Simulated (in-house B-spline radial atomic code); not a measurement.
**PBE hybrid excitations of U⁶⁺**

Method: PBE hybrid with 0.8 exact exchange. Computed with a B-spline radial code for spherical atoms: linear response of the closed shell [Xe] 4f14 5d10 6s2 6p6 with the functional's adiabatic kernel; scalar-relativistic (spin-free one-electron X2C), finite nucleus, no spin-orbit coupling, no double excitations, S, P, D and F terms only; shells from n = 4 respond. Only terms of natural parity with L up to 3 were computed.

Spin-orbit coupling is strong here, so these LS terms don't match observed levels.

Command:
```bash
python run_td.py task.json out
```
Settings (radii: box in bohr, nucleus in fm):
```
Z                        92
electrons                86
configuration            [Xe] 4f14 5d10 6s2 6p6
hamiltonian              x2c
method                   pbeh
box_radius               14.35
exact_exchange_fraction  0.8
rms_radius               5.8571
intervals                69
```

Run time, properties included: 8.7 s on 1 thread of Arm Neoverse N1, on a shared host.

The lowest states, in the order of their Tamm-Dancoff energies; the method's threshold (minus the highest occupied level) is 92.37 eV. Labels give the largest channel, * marks a mixed state, and oscillator strengths are full-response dipole values. Semilocal kernels can invert the small singlet-triplet splittings of Rydberg terms. Energies in eV:

```tsv
state	full response	Tamm-Dancoff	oscillator strength
6p → 5f 3D	14.773	14.842	-
6p → 5f 1D	18.002	18.294	-
6p → 6d 3P	28.865	28.940	-
6p → 6d 3F	29.344	29.543	-
6p → 6d 1F	31.33	31.39	-
6p → 6d 1P	?	?	?
6p → 7s 3P	38.37	38.38	-
6p → 7s 1P	39.03	39.08	2.04
6s → 5f 3F	?	?	-
6p → 7p 3S	46.48	46.50	-
```

Q: Where does 6p → 6d 1P lie?

A: At 35.93 eV in full response, 36.85 eV in Tamm-Dancoff, oscillator strength 5.39.

Q: Where does 6s → 5f 3F lie?

A: At 46.04 eV in full response, 46.10 eV in Tamm-Dancoff.

Q: How large is the singlet-triplet splitting of 6p → 5f (D terms) in Tamm-Dancoff?

A: 3.45 eV, from the unrounded values.

Q: What polarisabilities and dispersion coefficient does the method give?

A: Dipole 4.888 bohr³, quadrupole 15.19 bohr⁵, C6 29.17 hartree·bohr⁶ for two such species.
